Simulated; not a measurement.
Q: Predict a relaxed structure of HfCp2(OH)2 (C10H12HfO2), charge 0, singlet, at PBE-D4/def2-SVP.

A: 
```xyz
25

Hf   -0.223   -0.462   -0.113
C    -0.697    1.700    1.174
C    -1.522    0.702    1.762
C    -2.495    0.307    0.794
C    -2.272    1.067   -0.389
C    -1.152    1.919   -0.165
H     0.138    2.217    1.662
H    -1.414    0.281    2.768
H    -3.259   -0.467    0.937
H    -2.848    1.003   -1.321
H    -0.731    2.630   -0.887
C     1.968   -1.387   -1.072
C     2.178   -1.270    0.330
C     2.141    0.114    0.671
C     1.931    0.856   -0.534
C     1.819   -0.070   -1.607
H     1.903   -2.319   -1.646
H     2.328   -2.096    1.036
H     2.272    0.532    1.678
H     1.875    1.948   -0.615
H     1.620    0.174   -2.657
O    -0.641   -2.010    1.087
H    -0.190   -2.865    0.984
O    -0.892   -1.166   -1.865
H    -1.838   -1.337   -2.012
```
Point group C2 (tolerance 0.1 Å). The metal has 12 neighbours: C 2.56 Å, C 2.56 Å, C 2.56 Å, C 2.57 Å, C 2.56 Å, C 2.56 Å, C 2.57 Å, C 2.56 Å, C 2.56 Å, C 2.56 Å, O 2.00 Å, O 2.00 Å. This is one stationary point.

In the def2 sets Hf takes a core potential; there is no spin–orbit coupling. The relaxation made no stability test and no search for a lower SCF solution.

Timing: the PBE-D4/def2-SVP relaxation behind this (25 atoms in its input) took 17 s (wall time) on 4 threads of AMD EPYC 9R45. Launch command: `dft run in.yaml --threads 4 --pin off --events-out ev --progress --plain --max-ram 6963MiB`. The host was shared, and the program was a development build.
